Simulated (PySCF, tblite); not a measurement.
Isomers of C7H12F (doublet state), one GFN2-xTB conformer each. Single-point energies are computed at B3LYP/pcH-1 (PySCF, gas phase, no added dispersion term), electronic only. GFN2-xTB treats the open shell by occupation alone, and not every SCF solution was tested for stability.

```json
{"SMILES": "C[C]1CCC[C@@H](F)C1", "GFN2-xTB relative energy (kcal/mol)": "0.0"}
{"SMILES": "CC[C@@H]1[C](C)[C@@H]1CF", "GFN2-xTB relative energy (kcal/mol)": "37.1"}
{"SMILES": "C[C@@H]1[CH][C@H](CF)CC1", "GFN2-xTB relative energy (kcal/mol)": "8.0"}
{"SMILES": "CC[C]1[C@@H](C)[C@H]1CF", "GFN2-xTB relative energy (kcal/mol)": "37.8"}
{"SMILES": "[CH2][C@@H]1CCC[C@H]1CF", "GFN2-xTB relative energy (kcal/mol)": "14.4"}
{"SMILES": "[CH2][C@@H](CC)C(=C)CF", "GFN2-xTB relative energy (kcal/mol)": "42.1"}
{"SMILES": "CC(C)/[C]=C\\[C@@H](C)F", "GFN2-xTB relative energy (kcal/mol)": "40.4"}
```

Conformers: `[CH3:1][C:2]1[CH2:3][CH2:4][CH2:5][C@@H:6]([F:7])[CH2:8]1` (doublet state) with C1–C2–C3–C4 -107°, C2–C3–C4–C5 -55°, C3–C4–C5–C6 58°, C4–C5–C6–F7 -179°; `[CH3:1][CH2:2][C@@H:3]1[C:4]([CH3:5])[C@@H:6]1[CH2:7][F:8]` (doublet state) with C1–C2–C3–C4 -89°, C4–C6–C7–F8 99°; `[CH3:1][C@@H:2]1[CH:3][C@H:4]([CH2:5][F:6])[CH2:7][CH2:8]1` (doublet state) with C3–C4–C5–F6 176°, C1–C2–C3–C4 -133°, C2–C3–C4–C5 109°, C3–C4–C7–C8 28°, C4–C7–C8–C2 -35°; `[CH3:1][CH2:2][C:3]1[C@@H:4]([CH3:5])[C@H:6]1[CH2:7][F:8]` (doublet state) with C1–C2–C3–C4 155°, C4–C6–C7–F8 -80°; `[CH2:1][C@@H:2]1[CH2:3][CH2:4][CH2:5][C@H:6]1[CH2:7][F:8]` (doublet state) with H–C1–C2–C3 62° and -114°, C5–C6–C7–F8 -67°, C1–C2–C3–C4 -142°, C2–C3–C4–C5 -7°, C3–C4–C5–C6 31°, C4–C5–C6–C7 -164°; `[CH2:1][C@@H:2]([CH2:3][CH3:4])[C:5](=[CH2:6])[CH2:7][F:8]` (doublet state) with H–C1–C2–C3 155° and -40°, C1–C2–C3–C4 -179°, C1–C2–C5–C6 -79°, C2–C5–C7–F8 -173°; `[CH3:1][CH:2]([CH3:3])/[C:4]=[CH:5]\[C@@H:6]([CH3:7])[F:8]` (doublet state) with C1–C2–C4–C5 65°, C4–C5–C6–C7 106°.

What does B3LYP/pcH-1 give for the same structures?

| SMILES | B3LYP/pcH-1 E (Eh) | B3LYP/pcH-1 (kcal/mol) | GFN2-xTB (kcal/mol) | point group |
| --- | --- | --- | --- | --- |
| C[C]1CCC[C@@H](F)C1 | -373.80091 | 0.0 | 0.0 | C1 |
| C[C@@H]1[CH][C@H](CF)CC1 | -373.78647 | 9.1 | 8.0 | C1 |
| [CH2][C@@H]1CCC[C@H]1CF | -373.77754 | 14.7 | 14.4 | C1 |
| [CH2][C@@H](CC)C(=C)CF | -373.75384 | 29.5 | 42.1 | C1 |
| CC(C)/[C]=C\[C@@H](C)F | -373.75269 | 30.3 | 40.4 | C1 |
| CC[C]1[C@@H](C)[C@H]1CF | -373.74527 | 34.9 | 37.8 | C1 |
| CC[C@@H]1[C](C)[C@@H]1CF | -373.74189 | 37.0 | 37.1 | C1 |

Both levels put the same isomer lowest; measured from each level's own lowest isomer, the values differ by up to 12.6 kcal/mol ([CH2][C@@H](CC)C(=C)CF: 42.1 against 29.5). As drawn, the highest has a three-membered ring, which the lowest lacks. Neighbours under 5.0 kcal/mol apart ([CH2][C@@H](CC)C(=C)CF and CC(C)/[C]=C\[C@@H](C)F; CC(C)/[C]=C\[C@@H](C)F and CC[C]1[C@@H](C)[C@H]1CF; CC[C]1[C@@H](C)[C@H]1CF and CC[C@@H]1[C](C)[C@@H]1CF) can change places with a better method, another conformer or zero-point energy.

What happens when harmonic zero-point energies from GFN2-xTB frequencies are added?

```json
{"SMILES": "C[C]1CCC[C@@H](F)C1", "ZPE (kcal/mol)": "108.4", "electronic (kcal/mol)": "0.0", "with ZPE (kcal/mol)": "0.0"}
{"SMILES": "C[C@@H]1[CH][C@H](CF)CC1", "ZPE (kcal/mol)": "107.9", "electronic (kcal/mol)": "9.1", "with ZPE (kcal/mol)": "8.5"}
{"SMILES": "[CH2][C@@H]1CCC[C@H]1CF", "ZPE (kcal/mol)": "107.6", "electronic (kcal/mol)": "14.7", "with ZPE (kcal/mol)": "13.8"}
{"SMILES": "[CH2][C@@H](CC)C(=C)CF", "ZPE (kcal/mol)": "105.2", "electronic (kcal/mol)": "29.5", "with ZPE (kcal/mol)": "26.3"}
{"SMILES": "CC(C)/[C]=C\\[C@@H](C)F", "ZPE (kcal/mol)": "106.0", "electronic (kcal/mol)": "30.3", "with ZPE (kcal/mol)": "27.8"}
{"SMILES": "CC[C]1[C@@H](C)[C@H]1CF", "ZPE (kcal/mol)": "106.5", "electronic (kcal/mol)": "34.9", "with ZPE (kcal/mol)": "33.0"}
{"SMILES": "CC[C@@H]1[C](C)[C@@H]1CF", "ZPE (kcal/mol)": "106.5", "electronic (kcal/mol)": "37.0", "with ZPE (kcal/mol)": "35.1"}
```

The zero-point energies span 3.2 kcal/mol. The order is unchanged.

Wall time of the runs with 20 atoms in the input: PySCF (7 runs), 77 s to 3.7 min each. They ran on one thread of various Arm Neoverse and Intel Xeon processors. Each time covers all that its run computed. The hosts were shared with other jobs.
